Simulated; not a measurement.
Results of a calculation; reference values are marked as such.
Effect of the nuclear size on the berkelium ion Bk2+, [Rn] 5f9. Level of theory: Dirac Kohn-Sham, exchange-only LDA, spin-unpolarised, spherical densities, finite nucleus; open shells are shared between the two j in proportion to 2j + 1; Fermi nuclear charge, rms radius 5.82 fm (a radial shooting solver on a logarithmic mesh with Libxc functionals). The rms radius is varied about that value; shifts are against it.

| rms radius (fm) | total energy shift (eV) | density at nucleus (e/bohr^3) | 1s1/2 shift (meV) | 2s1/2 shift (meV) | 5p1/2 shift (meV) | 6s1/2 shift (meV) | 6p1/2 shift (meV) | 5f7/2 shift (meV) | 7s1/2 (empty) shift (meV) |
|---|---|---|---|---|---|---|---|---|---|
| 4.943 | -165 | 1.044e+07 | -62800 | -11200 | -16.0 | -39.2 | -2.74 | 2.24 | -5.46 |
| 5.2396 | -110 | 1.006e+07 | -41900 | -7450 | -10.7 | -26.2 | -1.83 | 1.49 | -3.64 |
| 5.8153 | 0 | 9.41e+06 | 0.000 | 0.000 | 0.000 | 0.000 | 0.000 | 0.000 | 0.000 |
| 6.1933 | 74.4 | 9.037e+06 | 28300 | 5040 | 7.25 | 17.7 | 1.24 | -1.01 | 2.46 |
| 6.8737 | 212 | 8.45e+06 | 80900 | 14400 | 20.8 | 50.5 | 3.55 | -2.89 | 7.03 |

Slopes of the eigenvalues against <r^2> in GHz/fm^2, as finite differences over the two radii next to the reference (eigenvalue slopes, not the field-shift constants of lines): 1s1/2 1560000, 2s1/2 277000, 5p1/2 397, 6s1/2 972, 6p1/2 68.0, 5f7/2 -55.6, 7s1/2 (empty) 135.

Cost: 5 timed runs behind this took 0.22 to 0.25 s of wall time each (median 0.23 s), on one thread of Intel Xeon Platinum 8488C. The hosts were shared, so the times are rough.
